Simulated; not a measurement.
Reactions of `[CH3][Zn][N]([SiH3])[SiH3]`.

Computed with an electronic-structure code on PBE0-D4/def2-TZVP structures; ΔE is electronic, products minus reactants. CBS: MP2 limit from def2 TZ/QZ plus the TZ coupled-cluster correction, frozen cores. This one scheme is used for every species, atoms too. Functionals use def2-TZVPP. B3LYP here is the variant with VWN-RPA as its local correlation; programs differ in this. No spin–orbit coupling; open shells (•) take unrestricted orbitals. Spin–orbit coupling would lower the free atoms: a little for C, Si. For Se outer-core shells are correlated without core-valence functions, so the limit isn't a true one: a few kJ/mol of doubt a bond, and 10 to 20 or more in all where bonds break to atoms. Scalar relativity is left out up to krypton. One conformer a species, not always the lowest.

```tsv
reaction	CCSD(T)/CBS(def2) (kJ/mol)
`[CH3][Zn][N]([SiH3])[SiH3]` + H₂ → `[CH3][ZnH]` + `[SiH3]N[SiH3]`	?
`[CH3][Zn][N]([SiH3])[SiH3]` + `FC(F)(F)[SeH]` → `[CH3][Zn][Se]C(F)(F)F` + `[SiH3]N[SiH3]`	-72
`[CH3][Zn][N]([SiH3])[SiH3]` + `F[Si](F)(F)S` → `[CH3][Zn][S][Si](F)(F)F` + `[SiH3]N[SiH3]`	?
`[CH3][Zn][N]([SiH3])[SiH3]` + `[SiH3]N[SiH3]` → `[SiH3][N]([SiH3])[Zn][N]([SiH3])[SiH3]` + CH₄	-56
`[CH3][Zn][N]([SiH3])[SiH3]` + PH₃ → `[CH3][Zn][PH2]` + `[SiH3]N[SiH3]`	0
`[CH3][Zn][N]([SiH3])[SiH3]` → C• + 9 H• + N• + 2 Si• + Zn (atom)	4391
`[CH3][Zn][N]([SiH3])[SiH3]` + dimethylamine → `[CH3][Zn][N](C)C` + `[SiH3]N[SiH3]`	44
`[CH3][Zn][N]([SiH3])[SiH3]` + CH₃OH → `C[O][Zn][CH3]` + `[SiH3]N[SiH3]`	13
```

(1) Fill in the missing values. (Estimate.)

Largest T1 diagnostic: 0.017, for Zn (atom).

Answers

(1) The calculation gave: `[CH3][Zn][N]([SiH3])[SiH3]` + H₂ → `[CH3][ZnH]` + `[SiH3]N[SiH3]`: +39.9 kJ/mol; `[CH3][Zn][N]([SiH3])[SiH3]` + `F[Si](F)(F)S` → `[CH3][Zn][S][Si](F)(F)F` + `[SiH3]N[SiH3]`: -74.7 kJ/mol.

Wall times of runs on species here (2 to 19 atoms): PBE0-D4/def2-TZVPP single point (16 runs), 0.05 to 14 s each on 2 to 4 threads, plus one NVIDIA H100 GPU for 3 of the runs; PBE0-D4/def2-TZVP vibrational analysis (15 runs), 0.15 s to 3.2 min each on 2 to 4 threads, plus one NVIDIA H100 GPU for 5 of the runs. They ran on various AMD EPYC and Arm Neoverse processors (where recorded). Some hosts and some GPUs were shared with other jobs. The program was a development build.
